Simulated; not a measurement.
Species: Au3+. Configuration: [Xe] 4f14 5d8 (the NIST ground configuration). Calculated with a radial shooting solver on a logarithmic mesh with Libxc functionals: scalar-relativistic Kohn-Sham, PBEsol, spin-polarised, spherical densities, finite nucleus; open shells are filled with parallel spins first (spin-orbit coupling, left out, can overturn this in heavy ions); Fermi nuclear charge, rms radius 5.4371 fm.

Normalised radial functions P(r) = r R(r), r in bohr:

```
   r/bohr * 4f up, o 5p down (the largest magnitude, 1.45, reaches the edge; | marks zero, & curves that meet)
 0.001291                             &
 0.001708                             &
 0.002279                             &
 0.003015                             &
 0.003989                             &
 0.005321                             *o
  0.00704                             *o
  0.00939                             * o
  0.01242                             * o
  0.01657                             *  o
  0.02192                             *   o
  0.02924                             *    o
  0.03869                             *    o
   0.0516                             |*  o
  0.06828                             |o*
  0.09107                         o   |   *
   0.1205                      o      |      *
   0.1594                      o      |           *
   0.2126                             o                  *
   0.2814                             |        o               *
   0.3753                             |          o               *
   0.4965                             | o                      *
   0.6622                o            |                 *
   0.8762        o                    |          *
    1.169          o                  |    *
    1.546                  o          | *
    2.062                         o   *
    2.729                            o*
     3.64                             &
    4.816                             &
```

4f up: eigenvalue -117.89 eV, 0 radial nodes, <r> = 0.499 bohr, 90 % of the charge inside 0.801 bohr. 5p down: eigenvalue -95.015 eV, 3 radial nodes at r = 0.0727, 0.210, 0.515 bohr, <r> = 1.06 bohr, 90 % of the charge inside 1.54 bohr.

The calculation behind this took 0.35 s (wall time) on one thread (processor not recorded).
